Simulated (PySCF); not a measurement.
## Spinor energies of Cm⁵⁹⁺ (curium, charge +59)

Start: [Kr] 4d1; 4d5/2 filled at m_j = +5/2. Calculated with PySCF 2.14 in an even-tempered Gaussian basis (16 s from 10 bohr⁻², ratio 2.8; 14 p from 13 bohr⁻², ratio 2.8; 9 d from 13 bohr⁻², ratio 2.8; 3 f from 47 bohr⁻², ratio 3): generalised Hartree-Fock with the X2C-1e Hamiltonian and a Gaussian nucleus; one run each with spin-orbit coupling (SO) screened by Boettger's factors, then bare. This is a chosen level, not necessarily the ground level.

| spinor shell | electrons | ε, screened SO (eV) | ε, bare SO (eV) | weight of nominal j (bare SO) | rms radius, bare SO (bohr) |
| --- | --- | --- | --- | --- | --- |
| 1s1/2 | 2 | -132420.2 | -132414.7 | 1.000 | 0.0143 |
| 2s1/2 | 2 | -28113.6 | -28111.8 | 1.000 | 0.0579 |
| 2p1/2 | 2 | -27251.7 | -27355.2 | 1.000 | 0.0481 |
| 2p3/2 | 4 | -22507.8 | -22483.5 | 1.000 | 0.0584 |
| 3s1/2 | 2 | -9691.9 | -9691.3 | 1.000 | 0.147 |
| 3p1/2 | 2 | -9311.0 | -9335.4 | 1.000 | 0.138 |
| 3d3/2 | 4 | -7579.5 | -7596.5 | 1.000 | 0.135 |
| 3d5/2 | 6 | -7350.0 | -7339.7 | 1.000 | 0.141 |
| 4s1/2 | 2 | -4540.8 | -4540.6 | 1.000 | 0.306 |
| 4p1/2 | 2 | -4371.8 | -4379.8 | 1.000 | 0.298 |
| 4p3/2 | 4 | -3991.4 | -3989.3 | 1.000 | 0.326 |
| 4d5/2 | 1 | -3680.4 | -3676.9 | 1.000 | 0.317 |

(1) Where does 3p3/2 lie, and what is the 3p spin-orbit splitting (bare SO)?

```tsv
quantity	screened SO	bare SO
E (hartree)	-28488.97760	-28494.89672
M_J	5/2	5/2
⟨J²⟩	8.750	8.750
⟨L²⟩	6.267	6.282
⟨S²⟩	1.018	1.032
```

Each row is a mean over spinors that exchange with the open shell spreads, by up to 20.086 eV (4p3/2).

Breit and QED terms are absent; they matter most for the inner s and p1/2 levels.

Densities and radii are taken from the X2C orbitals without a picture-change correction, which distorts them close to the nucleus.

## Answers

(1) At -8146.3 eV, 1189.1 eV above 3p1/2.
